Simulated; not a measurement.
AlH2(OiPr) (C₃H₉AlO). The state is a singlet with charge 0. Geometry r2SCAN-D4/def2-SVP, basis def2-TZVP.

| run | HOMO (eV) | LUMO (eV) |
| --- | --- | --- |
| A | -6.64 | -1.35 |
| B | -6.81 | -1.64 |
| C | -7.75 | -0.94 |
| D | -6.35 | -1.70 |
| E | -9.11 | -0.20 |
| F | -9.17 | -0.03 |

**Question.** The runs used B97M-V, BHLYP, CAM-B3LYP, PBE, PBE0, r2SCAN. Estimate which is which.

**Answer.** A r2SCAN (0 % exact exchange); B B97M-V (0 % exact exchange); C PBE0 (25 % exact exchange); D PBE (0 % exact exchange); E BHLYP (50 % exact exchange); F CAM-B3LYP (range-separated). Exact exchange lowers occupied and raises empty levels; among semilocal functionals meta-GGAs tend to open the gap a little, and such runs are hard to tell apart. The gap grows from 4.64 eV (PBE) to 9.14 eV (CAM-B3LYP).

Timing: 6 timed runs behind this (inputs of 14 atoms) needed 3.2 to 11 s of wall time each (median 3.7 s), on 2 threads of AMD EPYC 7R13. The hosts were shared, so the times are rough. The program was a development build.
